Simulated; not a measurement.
The californium ion Cf2+, configuration [Xe] 4f14 5d10 5f10 6p6 6f2 (not the ground configuration).

Calculated with a radial shooting solver on a logarithmic mesh with Libxc functionals: Dirac Kohn-Sham, LDA (Slater exchange, Perdew-Zunger correlation), spin-unpolarised, spherical densities, point nucleus; open shells fill j = l - 1/2 first.

Energy parts (hartree):
total: -33086.9829
kinetic: 42247.1495
electron-nucleus: -86932.3308
Hartree: 12120.4299
exchange-correlation: -522.2315

Orbitals (lengths in bohr, moments of r in powers of bohr; <r^-3> diverges for s and p1/2; r(max) is where P^2 peaks; r(90%) holds 90 % of the orbital's charge):
orbital,occ.,eigenvalue (hartree),r(90%),r(max),<r^-3>,<r^2>
1s1/2,2,-4975.445,0.0231,0.007188,-,0.0002173
2s1/2,2,-953.1483,0.0813,0.04391,-,0.003168
2p1/2,2,-920.7322,0.0700,0.03074,-,0.002152
2p3/2,4,-727.1342,0.0848,0.04051,44540,0.003311
3s1/2,2,-246.1627,0.198,0.1245,-,0.02057
3p1/2,2,-231.4767,0.190,0.1148,-,0.01836
3p3/2,4,-186.1275,0.217,0.1340,11360,0.02442
3d3/2,4,-163.5514,0.194,0.1025,2036,0.01816
3d5/2,6,-154.7122,0.201,0.1075,1506,0.01975
4s1/2,2,-65.76312,0.413,0.2762,-,0.09419
4p1/2,2,-59.04072,0.415,0.2716,-,0.09322
4p3/2,4,-46.83544,0.468,0.3083,3103,0.1194
4d3/2,4,-36.35122,0.471,0.2950,529.6,0.1168
4d5/2,6,-34.16406,0.486,0.3052,380.1,0.1248
4f5/2,6,-20.33480,0.482,0.2554,97.57,0.1143
4f7/2,8,-19.73536,0.490,0.2598,90.50,0.1180
5s1/2,2,-15.87772,0.831,0.5639,-,0.3884
5p1/2,2,-13.14435,0.865,0.5766,-,0.4161
5p3/2,4,-10.02455,0.981,0.6506,788.1,0.5342
5d3/2,4,-6.06281,1.10,0.6916,114.4,0.6519
5d5/2,6,-5.60012,1.14,0.7151,80.55,0.7006
5f5/2,6,-1.30991,1.72,0.8600,11.12,1.436
5f7/2,4,-1.24494,1.77,0.8773,10.04,1.514
6s1/2,0,-3.18497,1.81,1.180,-,1.826
6p1/2,2,-2.35408,2.01,1.274,-,2.222
6p3/2,4,-1.81805,2.33,1.469,130.2,2.980
6d3/2,0,-0.87969,3.22,1.870,11.70,5.420
6d5/2,0,-0.83309,3.35,1.949,8.101,5.881
6f5/2,2,-0.27257,7.14,4.280,0.3807,26.62
6f7/2,0,-0.27033,7.20,4.335,0.3651,27.16
7p1/2,0,-0.63082,4.83,3.094,-,12.84
7p3/2,0,-0.54146,5.45,3.559,22.53,16.50
7f5/2,0,-0.13617,13.3,9.317,0.1918,97.39
7f7/2,0,-0.13503,13.4,9.394,0.1826,99.00

The highest occupied level is 6f5/2 at -7.417 eV. The configuration is held as typed, so some empty levels lie below it. The density falls to 0.001 e/bohr^3 at r = 5.53 bohr. Summed over all electrons, <r^2> = 98.93 bohr^2, which gives a Langevin (diamagnetic) susceptibility term of -78.4 x 10^-6 cm^3/mol.

Cost: the calculation behind this took 0.32 s (wall time) on one thread (processor not recorded).
